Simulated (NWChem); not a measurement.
# C2H10Al2O4; SMILES of its parts [CH3][Al]([OH])[OH].[CH3][Al]([OH])[OH]

```xyz
18

Al     1.2757    -0.0357    -0.0694
Al    -1.2757     0.0357    -0.0694
C      0.0411     1.6678    -0.1240
H      0.9160     2.0754     0.4178
H     -0.7859     2.1355     0.4432
H      0.0267     2.0792    -1.1435
O      2.1098     0.1358     1.4241
H      2.8186    -0.4405     1.7125
O      2.1198    -0.2173    -1.5529
H      2.9552     0.2177    -1.7289
C     -0.0411    -1.6678    -0.1240
H     -0.9160    -2.0754     0.4178
H      0.7859    -2.1355     0.4432
H     -0.0267    -2.0792    -1.1435
O     -2.1098    -0.1358     1.4241
H     -2.8186     0.4405     1.7125
O     -2.1198     0.2173    -1.5529
H     -2.9552    -0.2177    -1.7289
```
Atoms are numbered in this order, from 1.

Computed with NWChem. Pople sets run with spherical d functions. Structure relaxed at the PBE0/def2-SVP level. No frequency run checked for a minimum. Atomic charges in e: unrestrained fits to the electrostatic potential beside Mulliken populations; buried atoms are poorly determined by the fit.

**Question.** What does the run give for Hartree-Fock/6-31G*? Quantities: ESP Al1; Mulliken Al1; ESP Al2; Mulliken Al2; ESP C3; Mulliken C3; ESP O7; Mulliken O7; ESP O9; Mulliken O9; relative RMS misfit of the potential (%).

**Answer.** The ESP Al1 is 1.23. The Mulliken Al1 is 1.21 and the ESP Al2 is 1.23. The Mulliken Al2 is 1.21. The ESP C3 is -0.70, the Mulliken C3 is -1.01 and the ESP O7 is -0.99. The Mulliken O7 is -0.94, the ESP O9 is -0.96 and the Mulliken O9 comes out as -0.94. The relative RMS misfit of the potential (%) is 18.
